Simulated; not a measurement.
`O[SiH](S)P[SiH3]`. Total charge 0; spin multiplicity 1.

| atom | x (Å) | y (Å) | z (Å) |
| --- | --- | --- | --- |
| O1 | -1.848 | -1.011 | 1.865 |
| Si2 | -0.711 | -0.122 | 1.084 |
| S3 | 1.213 | -0.090 | 2.022 |
| P4 | -0.364 | -0.906 | -0.985 |
| Si5 | 0.918 | 0.831 | -1.631 |
| H6 | -1.704 | -1.955 | 1.949 |
| H7 | -1.208 | 1.268 | 1.166 |
| H8 | 1.639 | -1.219 | 1.430 |
| H9 | -1.579 | -0.388 | -1.510 |
| H10 | 2.331 | 0.481 | -1.351 |
| H11 | 0.578 | 2.104 | -0.942 |
| H12 | 0.733 | 1.006 | -3.096 |

Q: What are the harmonic wavenumbers in cm⁻¹ at PBE0-D4/def2-TZVP (finite differences of forces, unscaled)? (Best estimate.)

A: The calculation gave: 55, 89, 137, 161, 164, 225, 259, 286, 436, 460, 495, 515, 591, 606, 689, 766, 781, 833, 875, 900, 920, 936, 941, 2217, 2227, 2247, 2258, 2402, 2701, 3915.

Q: Is this a minimum?

A: Yes, all 30 modes are real.

Q: Give the ideal-gas thermochemistry at 298.15 K and 1 bar (rigid rotor, harmonic oscillator; point group C1, symmetry number 1).

A: Zero-point energy 179.9 kJ/mol; H(298) − E = 207.8 kJ/mol; entropy 404.0 J/(mol·K), of which translation 170.7, rotation 121.5, vibration 111.7; G(298) − E = 87.4 kJ/mol. Modes under 100 cm⁻¹ are hindered rotations or soft bends, so the harmonic entropy is rough.

Q: And at 400, 500, 600, 800 and 1000 K?

A: 
| T (K) | H − E (kJ/mol) | S (J/mol/K) | G − E (kJ/mol) |
| --- | --- | --- | --- |
| 400 | 224.2 | 451.0 | 43.8 |
| 500 | 242.3 | 491.4 | -3.4 |
| 600 | 261.9 | 527.1 | -54.3 |
| 800 | 304.4 | 588.0 | -166.1 |
| 1000 | 350.1 | 639.0 | -288.9 |

Wall-clock times of runs on this molecule (12 atoms): PBE0-D4/def2-TZVP relaxation, 65 s; PBE0-D4/def2-TZVP vibrational analysis, 4.1 min. They ran on 4 threads of Arm Neoverse V1. The hosts were shared with other jobs. The program was a development build.
